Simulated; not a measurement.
The numbers below are computed, except where a source is named.
Tl, 81 electrons, occupied as [Hg] 6p1. Level of theory: Dirac Kohn-Sham, PW91, spin-unpolarised, spherical densities, finite nucleus; open shells are shared between the two j in proportion to 2j + 1; Fermi nuclear charge, rms radius 5.4759 fm (a radial shooting solver on a logarithmic mesh with Libxc functionals).

Unscreened Slater integrals over Kohn-Sham orbitals (cm^-1). Large and small components are both included.

integral,value
"F0(6p3/2,6p3/2)",49403
"F2(6p3/2,6p3/2)",25142
"F0(6p3/2,6p1/2)",53482
"G2(6p3/2,6p1/2)",26428
"F0(6p3/2,6s1/2)",59311
"G1(6p3/2,6s1/2)",30396
"F0(6p3/2,5d5/2)",64177
"F2(6p3/2,5d5/2)",16278
"G1(6p3/2,5d5/2)",6608.4
"G3(6p3/2,5d5/2)",5191.4
"F0(6p1/2,6p1/2)",58824
"F0(6p1/2,6s1/2)",66995
"G1(6p1/2,6s1/2)",41350
"F0(6p1/2,5d5/2)",74724
"G3(6p1/2,5d5/2)",8886.4
"F0(6s1/2,6s1/2)",80044
"F0(6s1/2,5d5/2)",95669
"G2(6s1/2,5d5/2)",21834
"F0(5d5/2,5d5/2)",140610
"F2(5d5/2,5d5/2)",72322
"F4(5d5/2,5d5/2)",47807

The run behind this took 0.26 s on one thread (processor not recorded).
